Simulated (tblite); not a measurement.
Parent: `[SiH3:1][CH2:2][CH2:3][SiH2:4][CH2:5][SiH3:6]` with Si1–C2–C3–Si4 179°, C2–C3–Si4–C5 180°, C3–Si4–C5–Si6 178°, C3H14Si3.

Computed geometry: GFN2-xTB, gas phase. One conformer each, not checked by frequencies here.

```json
{"coordinate of the parent": "Si1–C2", "value": "1.901 Å"}
{"coordinate of the parent": "C2–C3", "value": "1.529 Å"}
{"coordinate of the parent": "C3–Si4", "value": "1.904 Å"}
{"coordinate of the parent": "Si4–C5", "value": "1.898 Å"}
{"coordinate of the parent": "C5–Si6", "value": "1.895 Å"}
{"coordinate of the parent": "Si1–C2–C3", "value": "112.7°"}
{"coordinate of the parent": "C2–C3–Si4", "value": "112.5°"}
{"coordinate of the parent": "C3–Si4–C5", "value": "109.8°"}
{"coordinate of the parent": "Si4–C5–Si6", "value": "115.0°"}
```

Question: How does the shared frame change in `[F:1][CH:2]([F:3])[C@H:4]([SiH3:5])[CH2:6][SiH2:7][CH2:8][SiH3:9]` with F1–C2–C4–Si5 -43°, C2–C4–C6–Si7 -63°, C4–C6–Si7–C8 -48°, C6–Si7–C8–Si9 -167°, C4H14F2Si3? Atoms pair as Si1 = Si5, C2 = C4, C3 = C6, Si4 = Si7, C5 = C8, Si6 = Si9 (parent first).

Answer: 
```
    parent    relative  value in the relative  change
    Si1–C2      Si5–C4                1.915 Å  +0.014
     C2–C3       C4–C6                1.529 Å   0.000
    C3–Si4      C6–Si7                1.914 Å  +0.010
    Si4–C5      Si7–C8                1.895 Å  -0.003
    C5–Si6      C8–Si9                1.897 Å  +0.002
 Si1–C2–C3   Si5–C4–C6                 111.6°    -1.1
 C2–C3–Si4   C4–C6–Si7                 115.9°    +3.4
 C3–Si4–C5   C6–Si7–C8                 109.4°    -0.4
Si4–C5–Si6  Si7–C8–Si9                 114.7°    -0.3
```

Of the parent's bonds, Si1–C2 changes most (+0.014 Å). Bonds of the relative outside the shared frame: F1–C2 1.362, C2–F3 1.362, C2–C4 1.507 Å.

Question: How does the shared frame change in `[O:1]=[C:2]([OH:3])[C@@H:4]([SiH3:5])[CH2:6][SiH2:7][CH2:8][SiH3:9]` with O1–C2–O3–H 0°, O1–C2–C4–Si5 -98°, C2–C4–C6–Si7 70°, C4–C6–Si7–C8 -173°, C6–Si7–C8–Si9 180°, C4H14O2Si3? Atoms pair as Si1 = Si5, C2 = C4, C3 = C6, Si4 = Si7, C5 = C8, Si6 = Si9 (parent first).

Answer: 
```
    parent    relative  value in the relative  change
    Si1–C2      Si5–C4                1.922 Å  +0.021
     C2–C3       C4–C6                1.525 Å  -0.004
    C3–Si4      C6–Si7                1.906 Å  +0.002
    Si4–C5      Si7–C8                1.896 Å  -0.002
    C5–Si6      C8–Si9                1.896 Å  +0.001
 Si1–C2–C3   Si5–C4–C6                 111.9°    -0.8
 C2–C3–Si4   C4–C6–Si7                 111.4°    -1.1
 C3–Si4–C5   C6–Si7–C8                 110.0°    +0.2
Si4–C5–Si6  Si7–C8–Si9                 114.1°    -0.9
```

Of the parent's bonds, Si1–C2 changes most (+0.021 Å). Bonds of the relative outside the shared frame: O1=C2 1.205, C2–O3 1.350, C2–C4 1.481 Å.

Question: How does the shared frame change in `[N:1]#[C:2][C@@H:3]([SiH3:4])[CH2:5][SiH2:6][CH2:7][SiH3:8]` with C2–C3–C5–Si6 70°, C3–C5–Si6–C7 -70°, C5–Si6–C7–Si8 -179°, C4H13NSi3? Atoms pair as Si1 = Si4, C2 = C3, C3 = C5, Si4 = Si6, C5 = C7, Si6 = Si8 (parent first).

Answer: 
```csv
parent,relative,value in the relative,change
Si1–C2,Si4–C3,1.925 Å,+0.024
C2–C3,C3–C5,1.536 Å,+0.007
C3–Si4,C5–Si6,1.913 Å,+0.009
Si4–C5,Si6–C7,1.892 Å,-0.006
C5–Si6,C7–Si8,1.898 Å,+0.003
Si1–C2–C3,Si4–C3–C5,111.5°,-1.2
C2–C3–Si4,C3–C5–Si6,113.7°,+1.2
C3–Si4–C5,C5–Si6–C7,111.5°,+1.7
Si4–C5–Si6,Si6–C7–Si8,114.9°,-0.1
```

Of the parent's bonds, Si1–C2 changes most (+0.024 Å). Bonds of the relative outside the shared frame: N1≡C2 1.146, C2–C3 1.427 Å.

Question: How does the shared frame change in `[CH2:1]=[CH:2][C@H:3]([SiH3:4])[CH2:5][SiH2:6][CH2:7][SiH3:8]` with C1–C2–C3–Si4 -105°, C2–C3–C5–Si6 58°, C3–C5–Si6–C7 175°, C5–Si6–C7–Si8 -61°, C5H16Si3? Atoms pair as Si1 = Si4, C2 = C3, C3 = C5, Si4 = Si6, C5 = C7, Si6 = Si8 (parent first).

Answer: 
| parent | relative | value in the relative | change |
| --- | --- | --- | --- |
| Si1–C2 | Si4–C3 | 1.915 Å | +0.014 |
| C2–C3 | C3–C5 | 1.533 Å | +0.004 |
| C3–Si4 | C5–Si6 | 1.902 Å | -0.002 |
| Si4–C5 | Si6–C7 | 1.902 Å | +0.004 |
| C5–Si6 | C7–Si8 | 1.897 Å | +0.002 |
| Si1–C2–C3 | Si4–C3–C5 | 113.7° | +1.0 |
| C2–C3–Si4 | C3–C5–Si6 | 118.0° | +5.5 |
| C3–Si4–C5 | C5–Si6–C7 | 108.2° | -1.6 |
| Si4–C5–Si6 | Si6–C7–Si8 | 116.3° | +1.3 |

Of the parent's bonds, Si1–C2 changes most (+0.014 Å). Bonds of the relative outside the shared frame: C1=C2 1.322, C2–C3 1.488 Å.

Cost: 5 timed runs behind this (GFN2-xTB geometry optimisation; inputs of 20 to 24 atoms) needed 1.5 to 3.8 s of wall time each (median 3.2 s), on one thread of Arm Neoverse N1 or Arm Neoverse V1. The hosts were shared with other jobs.
